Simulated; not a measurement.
`BB(C)F` + `COC(N)[SiH3]` → `BC([SiH3])OC` + `CB(N)F`  (redistribution)

Computed with an electronic-structure code on PBE0-D4/def2-TZVP structures; ΔE is electronic, products minus reactants. CBS: MP2 limit from def2 TZ/QZ plus the TZ coupled-cluster correction, frozen cores. DFT in def2-TZVPP. B3LYP here is the variant with VWN-RPA as its local correlation; programs differ in this. One conformer a species, not always the lowest.

CCSD(T)/CBS gives -224.3 kJ/mol.

(1) Another level gave -220.9 kJ/mol. Which?
A. ωB97M-V/def2-TZVPP
B. HF/def2-TZVPP
C. r2SCAN-D4/def2-TZVPP
D. B3LYP/def2-TZVPP

Largest T1 diagnostic among the species: 0.013.

Results:

(1) D. B3LYP -220.9, ωB97M-V -229.1, r2SCAN-D4 -234.3, HF/def2-TZVPP -203.4 kJ/mol.

In def2-TZVPP, CCSD(T) changes the Hartree–Fock value by −20.1 kJ/mol (the triples alone add −3.7 kJ/mol) and MP2 changes it by −28.4 kJ/mol.

CCSD(T)/CBS has its own doubt, a few kJ/mol and more with outer-core shells, so smaller differences from it don't rank the levels.

Wall-clock times of runs on species here: CCSD(T)/def2-TZVPP single point (4 runs), 3.1 s to 5.7 min each. They ran on 2 to 4 threads of various AMD EPYC and Arm Neoverse processors, plus one NVIDIA H100 GPU for one of the runs. Shared hosts and GPUs; development build.
